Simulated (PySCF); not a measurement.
C3H12O4Si2, SMILES O[Si](C)(O)C[Si](O)(C)O (GFN2-xTB optimised geometry):

```
21

Si    -0.396    -0.928     0.000
C     -1.118    -1.747    -1.557
O     -0.786     0.678     0.000
O      1.232    -0.928     0.000
C     -0.930    -1.775     1.602
Si    -0.391    -0.765     3.117
C      1.450    -1.043     3.497
O     -0.700     0.831     2.906
O     -1.353    -1.231     4.351
H     -0.865    -1.181    -2.449
H     -0.730    -2.751    -1.686
H     -2.200    -1.821    -1.515
H     -1.705     0.928    -0.019
H      1.705    -0.361    -0.603
H     -0.507    -2.773     1.652
H     -2.011    -1.901     1.615
H      2.039    -1.000     2.587
H      1.618    -2.013     3.951
H      1.835    -0.290     4.179
H     -0.439     1.212     2.069
H     -1.444    -0.653     5.102
```

Computed with PBE0/def2-SVP in PySCF 2.14.0.

What are the frontier orbital energies and the dipole moment?

HOMO-2 -8.54 eV, HOMO-1 -8.19 eV, HOMO -7.39 eV, LUMO 1.08 eV, LUMO+1 1.84 eV; dipole moment 2.39 D.

On the same geometry PBE/def2-SVP in PySCF gives HOMO-2 -6.69 eV, HOMO-1 -6.65 eV, HOMO -5.94 eV, LUMO 0.19 eV, LUMO+1 0.88 eV; dipole moment 2.33 D.

Meta-Löwdin charges at PBE0/def2-SVP: Si1 1.24, C2 -0.58, O3 -0.73, O4 -0.72, C5 -0.72, Si6 1.26, C7 -0.59, O8 -0.74, O9 -0.72, H10 0.11, H11 0.12, H12 0.12, H13 0.33, H14 0.33, H15 0.13, H16 0.13, H17 0.12, H18 0.12, H19 0.11, H20 0.33, H21 0.33.
